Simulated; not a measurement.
All-electron atom: Po in [Hg] 6p4.

All-electron calculation, Dirac Kohn-Sham, BLYP, spin-unpolarised, spherical densities, point nucleus; open shells fill j = l - 1/2 first. Program: a radial shooting solver on a logarithmic mesh with Libxc functionals.

Energy parts (hartree):
| part | energy |
|---|---|
| total | -22248.9365 |
| kinetic | 26153.6850 |
| electron-nucleus | -56522.4653 |
| Hartree | 8528.1069 |
| exchange-correlation | -408.2632 |

Orbitals (lengths in bohr, moments of r in powers of bohr; r(90%) holds 90 % of the orbital's charge):
orbital  occ.  eigenvalue (hartree)   <1/r>  r(90%)
1s1/2       2             -3422.169   105.4  0.0285
2s1/2       2             -617.0306   26.16   0.102
2p1/2       2             -593.0259   26.09  0.0887
2p3/2       4             -502.7072   20.52   0.101
3s1/2       2             -149.6961   9.581   0.248
3p1/2       2             -138.8573   9.485   0.239
3p3/2       4             -118.5652   8.026   0.263
3d3/2       4             -100.9012   7.927   0.237
3d5/2       6             -96.61748   7.608   0.243
4s1/2       2             -34.77692   4.078   0.530
4p1/2       2             -30.04658   3.966   0.538
4p3/2       4             -25.01108   3.462   0.587
4d3/2       4             -17.34246   3.269   0.607
4d5/2       6             -16.40337   3.157   0.623
4f5/2       6              -6.42863   2.836   0.673
4f7/2       8              -6.20895   2.793   0.682
5s1/2       2              -6.26650   1.721    1.15
5p1/2       2              -4.60143   1.601    1.23
5p3/2       4              -3.60150   1.415    1.36
5d3/2       4              -1.26228   1.142    1.73
5d5/2       6              -1.13596   1.099    1.79
6s1/2       2              -0.60006  0.6280    3.01
6p1/2       2              -0.25688  0.5017    3.87
6p3/2       2              -0.16986  0.4246    4.58

The highest occupied level is 6p3/2 at -4.622 eV. The density falls to 0.001 e/bohr^3 at r = 4.72 bohr. Summed over all electrons, <r^2> = 76.10 bohr^2, which gives a Langevin (diamagnetic) susceptibility term of -60.3 x 10^-6 cm^3/mol.

The run behind this needed 0.18 s on one thread (processor not recorded).
